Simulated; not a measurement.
One change: `C[CH](C)[Ga]([SH])[SH]` becomes `C[CH](C)[Ga]([OH])[SH]`.

PBE0-D4/def2-TZVP geometries, multiplicity 1. Each molecule was computed in one conformer, which needn't be the lowest.

Scalar relativity is left out up to krypton.

```json
{"property": "HOMO energy (PBE/def2-TZVPP) / eV", "`C[CH](C)[Ga]([SH])[SH]`": "-6.12"}
{"property": "HOMO energy (PBE0/def2-TZVPP) / eV", "`C[CH](C)[Ga]([SH])[SH]`": "-7.32"}
{"property": "size of the dipole moment (B3LYP/def2-TZVPP) / D", "`C[CH](C)[Ga]([SH])[SH]`": "2.07"}
{"property": "size of the dipole moment (ωB97M-V/def2-TZVPP) / D", "`C[CH](C)[Ga]([SH])[SH]`": "2.06"}
{"property": "LUMO energy (B3LYP/def2-TZVPP) / eV", "`C[CH](C)[Ga]([SH])[SH]`": "-0.99"}
{"property": "LUMO energy (ωB97M-V/def2-TZVPP) / eV", "`C[CH](C)[Ga]([SH])[SH]`": "0.91"}
```

Task: What does the change do to each property? (Estimate.)

Result: The calculation gave: 
```
                                          property  `C[CH](C)[Ga]([OH])[SH]`  shift
                 HOMO energy (PBE/def2-TZVPP) / eV                     -6.16  -0.04
                HOMO energy (PBE0/def2-TZVPP) / eV                     -7.40  -0.08
  size of the dipole moment (B3LYP/def2-TZVPP) / D                      2.69   0.62
size of the dipole moment (ωB97M-V/def2-TZVPP) / D                      2.70   0.64
               LUMO energy (B3LYP/def2-TZVPP) / eV                     -0.70   0.29
             LUMO energy (ωB97M-V/def2-TZVPP) / eV                      1.21   0.30
```

With PBE0 the HOMO falls by 0.08 eV and the LUMO rises by 0.33 eV, so the gap widens by about 0.41 eV. PBE moves the HOMO by -0.04 eV and ωB97M-V by -0.12 eV. Dipoles are sizes alone; their direction can turn.

B3LYP here is the variant with VWN-RPA as its local correlation; programs differ in this.

Positive LUMOs are unbound, so they and the gaps depend on the basis.

Wall times of runs on species here (15 atoms): B97M-V/def2-TZVPP single point, 3 s; PBE0-D4/def2-TZVPP single point (2 runs), 2.5 to 9.5 s each; wB97M-V/def2-TZVPP single point (2 runs), 4.3 to 16 s each; PBE0-D4/def2-TZVP relaxation (2 runs), 22 to 91 s each; PBE0-D4/def2-TZVP vibrational analysis, 3.3 min. They ran on one NVIDIA H100 GPU, with 2 threads of AMD EPYC 7R13. The hosts and some GPUs were shared with other jobs. The program was a development build.
